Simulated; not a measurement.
Reactions of CH$_{5}$FOSeSi, SMILES `FCO[SiH2][SeH]`.

Gas-phase electronic energies from the program, PBE0-D4/def2-TZVP geometries. CBS: MP2 limit from def2 TZ/QZ plus the TZ coupled-cluster correction, frozen cores. This one scheme is used for every species. Functionals use def2-TZVPP. Elements past krypton have def2 core potentials. For Br, Se, Sn outer-core shells are correlated without core-valence functions, which leaves a few kJ/mol of doubt a bond. Scalar relativity is left out up to krypton. Each species was taken in one conformer, which may not be the lowest.

```tsv
reaction	CCSD(T)/CBS(def2) (kcal/mol)
`FCO[SiH2][SeH]` + `O[SiH]1[NH][AlH]1` → `[SeH][SiH]1[NH][AlH]1` + `O[SiH2]OCF`	?
`FCO[SiH2][SeH]` + `FC([SiH3])Br` → `[SeH][SiH2]Br` + `FCOC(F)[SiH3]`	-0.5
`FCO[SiH2][SeH]` + `CN[SiH3]` → `CN([SiH3])CF` + `O[SiH2][SeH]`	-6.2
`FCO[SiH2][SeH]` + `C=C(F)[SiH3]` → `C=C(F)[SiH2][SeH]` + `FCO[SiH3]`	?
`FCO[SiH2][SeH]` + NH₃ → `N[SiH2][SeH]` + `OCF`	9.7
`FCO[SiH2][SeH]` + `C[CH2][SnH3]` → `CC[SiH2][SeH]` + `FC[O][SnH3]`	11.3
`FCO[SiH2][SeH]` + `[SiH3][SiH2]Br` → `[SiH3][SiH2][SeH]` + `FCO[SiH2]Br`	-0.8
`FCO[SiH2][SeH]` + `CB(Cl)Br` → `FCO[SiH2]Br` + `CB(Cl)[SeH]`	?
`FCO[SiH2][SeH]` + H₂O → `O[SiH2][SeH]` + `OCF`	0.5
`FCO[SiH2][SeH]` + `[OH][AlH][AlH2]` → `[AlH2][AlH][SeH]` + `O[SiH2]OCF`	-7.0
```

Task: Fill in the missing values. (An estimate is asked.)

Result: the program gave: `FCO[SiH2][SeH]` + `O[SiH]1[NH][AlH]1` → `[SeH][SiH]1[NH][AlH]1` + `O[SiH2]OCF`: -3.0 kcal/mol; `FCO[SiH2][SeH]` + `C=C(F)[SiH3]` → `C=C(F)[SiH2][SeH]` + `FCO[SiH3]`: +2.4 kcal/mol; `FCO[SiH2][SeH]` + `CB(Cl)Br` → `FCO[SiH2]Br` + `CB(Cl)[SeH]`: -6.4 kcal/mol.

Largest T1 diagnostic: 0.014, for `O[SiH]1[NH][AlH]1`.

Wall times of runs on species here (3 to 13 atoms): PBE0-D4/def2-TZVPP single point (27 runs), 0.2 to 5.5 s each; PBE0-D4/def2-TZVP vibrational analysis (19 runs), 0.8 s to 3.1 min each. They ran on 2 to 4 threads of various AMD EPYC, Arm Neoverse and Intel Xeon processors (where recorded). Some hosts were shared with other jobs. The program was a development build.
